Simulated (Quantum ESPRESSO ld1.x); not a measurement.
Values are calculated unless marked as measured or tabulated.
Species: Np60+. Configuration: [Ar] 3d10 4s2 4p3 (the NIST ground configuration).

Level of theory: Dirac Kohn-Sham, LDA (Slater exchange, Perdew-Zunger correlation), spin-unpolarised, spherical densities, point nucleus; open shells are shared between the two j in proportion to 2j + 1 (ld1.x of Quantum ESPRESSO 7.5).

Energy parts (eV):
| part | energy |
|---|---|
| total | -703812 |
| kinetic | 885955 |
| electron-nucleus | -1698474 |
| Hartree | 117685 |
| exchange-correlation | -8977 |

Orbitals (lengths in bohr, moments of r in powers of bohr; <r^-3> diverges for s and p1/2):
| orbital | occ. | eigenvalue (eV) | <r^-3> | <1/r> | <r> | <r^2> |
|---|---|---|---|---|---|---|
| 1s1/2 | 2 | -122463 | - | 125.4 | 0.01342 | 0.0002536 |
| 2s1/2 | 2 | -25854.7 | - | 31.82 | 0.05549 | 0.003719 |
| 2p1/2 | 2 | -25080.0 | - | 31.69 | 0.04487 | 0.002556 |
| 2p3/2 | 4 | -21027.9 | 36880 | 23.11 | 0.05519 | 0.003710 |
| 3s1/2 | 2 | -9039.01 | - | 11.76 | 0.1425 | 0.02336 |
| 3p1/2 | 2 | -8699.44 | - | 11.65 | 0.1335 | 0.02089 |
| 3p3/2 | 4 | -7725.19 | 9625 | 9.381 | 0.1509 | 0.02644 |
| 3d3/2 | 4 | -7210.17 | 1720 | 9.262 | 0.1297 | 0.01963 |
| 3d5/2 | 6 | -7010.39 | 1318 | 8.810 | 0.1348 | 0.02108 |
| 4s1/2 | 2 | -4404.86 | - | 5.678 | 0.2830 | 0.09037 |
| 4p1/2 | 1 | -4255.00 | - | 5.595 | 0.2775 | 0.08762 |
| 4p3/2 | 2 | -3917.44 | 3475 | 4.800 | 0.3021 | 0.1036 |

The highest occupied level is 4p3/2 at -3917.4 eV. The density falls to 0.001 e/bohr^3 at r = 0.76 bohr.

The calculation behind this took 0.86 s of wall time on one thread (processor not recorded).
